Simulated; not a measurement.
C2H6BNOS can be A, `CSC(=N)BO`, or B, `CNB(S)C=O`.

Program: an electronic-structure code. Geometries: PBE0-D4/def2-TZVP. ΔE: electronic, gas phase. CBS: MP2 limit from def2 TZ/QZ plus the TZ coupled-cluster correction, frozen cores. DFT in def2-TZVPP. B3LYP here is the variant with VWN-RPA as its local correlation; programs differ in this. Each species was taken in one conformer, which may not be the lowest.

(1) Which isomer does CCSD(T)/CBS put lower? Give the gap. (An estimate is asked.)

(2) Give E(B) − E(A) in kcal/mol with r2SCAN-D4, HF/def2-TZVPP, ωB97M-V, B3LYP-D4, B2PLYP, PBE0-D4, CCSD(T)/def2-TZVPP. (Best estimate.)

Largest T1 diagnostic: 0.015.

## Answers

(1) Computed: B, by 10.3 kcal/mol.

(2) Computed: r2SCAN-D4 -10.3, HF/def2-TZVPP -14.4, ωB97M-V -11.0, B3LYP-D4 -11.4, B2PLYP -11.2, PBE0-D4 -11.5, CCSD(T)/def2-TZVPP -11.2. None reverses the order clearly.

In def2-TZVPP, CCSD(T) changes the Hartree–Fock value by +3.2 kcal/mol (the triples alone add +1.0 kcal/mol) and MP2 changes it by +3.9 kcal/mol. From PBE to PBE0 (25 % exact exchange), in def2-TZVPP and without D4, E(B) − E(A) moves by −0.8 kcal/mol.

Wall-clock times of runs on species here (12 atoms): PBE0-D4/def2-TZVPP single point (2 runs), 2.8 to 3.2 s each; PBE0-D4/def2-TZVP vibrational analysis, 3.8 min. They ran on 4 threads of Intel Xeon Platinum 8375C or Intel Xeon Platinum 8488C. The hosts were shared, so the times are rough. The program was a development build.
